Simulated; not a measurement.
Calculated with an electronic-structure code (gas phase, PBE0-D4/def2-TZVP geometries, no zero-point term in ΔE). CCSD(T)/CBS is the MP2 limit (def2-TZVPP, def2-QZVPP) plus CCSD(T) − MP2 in def2-TZVPP, frozen cores. This one scheme is used for every species. Functionals use def2-TZVPP. B3LYP here is the variant with VWN-RPA as its local correlation; programs differ in this. One conformer a species, not always the lowest.

Reaction (cleavage of the Si–Al bond): `C[Si](O)(F)[AlH][OH]` + NH₃ → `C[Si](N)(O)F` + `[OH][AlH2]`

| level | ΔE (kJ/mol) | difference from CCSD(T)/CBS |
| --- | --- | --- |
| r2SCAN-D4 | -88.9 | -0.2 |
| PBE0-D4 | -77.5 | 11.2 |
| B3LYP-D4 | -86.4 | 2.3 |
| ωB97X-V | -88.5 | 0.2 |
| ωB97M-V | -96.2 | -7.5 |
| B2PLYP | -91.5 | -2.8 |
| PBE | -67.8 | 20.9 |
| PBE0 | -78.2 | 10.5 |
| HF/def2-TZVPP | -108.4 | -19.7 |
| MP2/def2-TZVPP | -96.7 | -8.0 |
| CCSD/def2-TZVPP | -92.5 | -3.8 |
| CCSD(T)/def2-TZVPP | -89.4 | -0.7 |
| HF/def2-QZVPP | -109.1 | -20.4 |
| SCS-MP2/def2-QZVPP | -96.4 | -7.7 |
| HF/CBS(def2) | -109.2 | -20.5 |
| CCSD/CBS(def2) | -91.8 | -3.1 |
| CCSD(T)/CBS | -88.7 | 0 |

Largest T1 diagnostic among the species: 0.013.

In def2-TZVPP, CCSD(T) changes the Hartree–Fock value by +18.9 kJ/mol (the triples alone add +3.1 kJ/mol) and MP2 changes it by +11.7 kJ/mol. From PBE to PBE0 (25 % exact exchange), in def2-TZVPP and without D4, ΔE moves by −10.4 kJ/mol.

CCSD(T)/CBS has its own doubt, a few kJ/mol and more with outer-core shells, so smaller differences from it don't rank the levels.

Wall times of runs on species here (4 to 12 atoms): PBE0-D4/def2-TZVPP single point (4 runs), 0.46 to 2.2 s each on 2 to 4 threads, plus one NVIDIA H100 GPU for one of the runs; PBE0-D4/def2-TZVP vibrational analysis (3 runs), 7.5 to 73 s each on 2 to 4 threads. They ran on AMD EPYC 7R13 or Intel Xeon 6975P-C (where recorded). Some hosts and some GPUs were shared, and the program was a development build.
